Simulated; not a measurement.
Reactions of `CC(=O)OBCl`.

Gas-phase electronic energies from the program, PBE0-D4/def2-TZVP geometries. CBS: MP2 limit from def2 TZ/QZ plus the TZ coupled-cluster correction, frozen cores. This one scheme is used for every species. Functionals use def2-TZVPP. def2 core potentials past Kr. For Se, Sn outer-core shells are correlated without core-valence functions, which leaves a few kJ/mol of doubt a bond. Scalar relativity is left out up to krypton. Each species was taken in one conformer, which may not be the lowest. Close contacts that the SMILES don't draw, and that count in the energies: O···B 1.66 Å in `BC(O)O`; O···B 1.70 Å in `BC(O)OBCl`.

```json
{"reaction": "`CC(=O)OBCl` + `C=CB[SeH]` → `ClBB[SeH]` + `C=COC(C)=O`", "ωB97X-V (kJ/mol)": "195", "PBE-D4 (kJ/mol)": "186", "CCSD/CBS(def2) (kJ/mol)": "204", "HF/CBS(def2) (kJ/mol)": "212"}
{"reaction": "`CC(=O)OBCl` + `OC1CCCCC1` → `CC(=O)OC1CCCCC1` + `OBCl`", "ωB97X-V (kJ/mol)": "-28", "PBE-D4 (kJ/mol)": "-29", "CCSD/CBS(def2) (kJ/mol)": "-25", "HF/CBS(def2) (kJ/mol)": "-15"}
{"reaction": "`CC(=O)OBCl` + H–F → `CC(=O)OBF` + HCl", "ωB97X-V (kJ/mol)": "-61", "PBE-D4 (kJ/mol)": "-53", "CCSD/CBS(def2) (kJ/mol)": "-58", "HF/CBS(def2) (kJ/mol)": "-76"}
{"reaction": "`CC(=O)OBCl` + `BC(O)O` → `BC(O)OBCl` + acetic acid", "ωB97X-V (kJ/mol)": "-25", "PBE-D4 (kJ/mol)": "-23", "CCSD/CBS(def2) (kJ/mol)": "-24", "HF/CBS(def2) (kJ/mol)": "-26"}
{"reaction": "`CC(=O)OBCl` + CH₃SH → `CSBCl` + acetic acid", "ωB97X-V (kJ/mol)": "15", "PBE-D4 (kJ/mol)": "-1", "CCSD/CBS(def2) (kJ/mol)": "18", "HF/CBS(def2) (kJ/mol)": "37"}
{"reaction": "`CC(=O)OBCl` → `C=COB(O)Cl`", "ωB97X-V (kJ/mol)": "-66", "PBE-D4 (kJ/mol)": "-69", "CCSD/CBS(def2) (kJ/mol)": "-85", "HF/CBS(def2) (kJ/mol)": "-71"}
{"reaction": "`CC(=O)OBCl` + H₂ → `BOC(C)=O` + HCl", "ωB97X-V (kJ/mol)": "73", "PBE-D4 (kJ/mol)": "81", "CCSD/CBS(def2) (kJ/mol)": "68", "HF/CBS(def2) (kJ/mol)": "56"}
{"reaction": "`CC(=O)OBCl` + ethylmethylamine → `CCN(C)BCl` + acetic acid", "ωB97X-V (kJ/mol)": "-46", "PBE-D4 (kJ/mol)": "-53", "CCSD/CBS(def2) (kJ/mol)": "-45", "HF/CBS(def2) (kJ/mol)": "-23"}
{"reaction": "`CC(=O)OBCl` + `[CH3][SnH2][SiH3]` → `CBOC(C)=O` + `[SiH3][SnH2][Cl]`", "ωB97X-V (kJ/mol)": "-33", "PBE-D4 (kJ/mol)": "-27", "CCSD/CBS(def2) (kJ/mol)": "-32", "HF/CBS(def2) (kJ/mol)": "-50"}
{"reaction": "`CC(=O)OBCl` → `CBCl` + carbon dioxide", "ωB97X-V (kJ/mol)": "75", "PBE-D4 (kJ/mol)": "61", "CCSD/CBS(def2) (kJ/mol)": "75", "HF/CBS(def2) (kJ/mol)": "58"}
```

(1) Give the CCSD(T)/CBS values in the same order. (Estimate.)

Largest T1 diagnostic: 0.018, for `O=C=O`.

Results:

(1) The program gave: 203, -27, -55, -24, 14, -84, 73, -49, -29, 73 kJ/mol.

Wall-clock times of runs on species here (2 to 24 atoms): PBE-D4/def2-TZVPP single point (25 runs), 0.1 to 20 s each on 2 to 4 threads, plus one NVIDIA H100 GPU for 3 of the runs; wB97X-V/def2-TZVPP single point (25 runs), 0.15 to 21 s each on 2 to 4 threads, plus one NVIDIA H100 GPU for 3 of the runs; PBE0-D4/def2-TZVP relaxation (25 runs), 0.15 to 68 s each on 2 to 4 threads, plus one NVIDIA H100 GPU for 3 of the runs; PBE0-D4/def2-TZVP vibrational analysis (21 runs), 0.15 s to 3.3 min each on 2 to 4 threads. They ran on various AMD EPYC, Arm Neoverse and Intel Xeon processors (where recorded). Some hosts and some GPUs were shared, and the program was a development build.
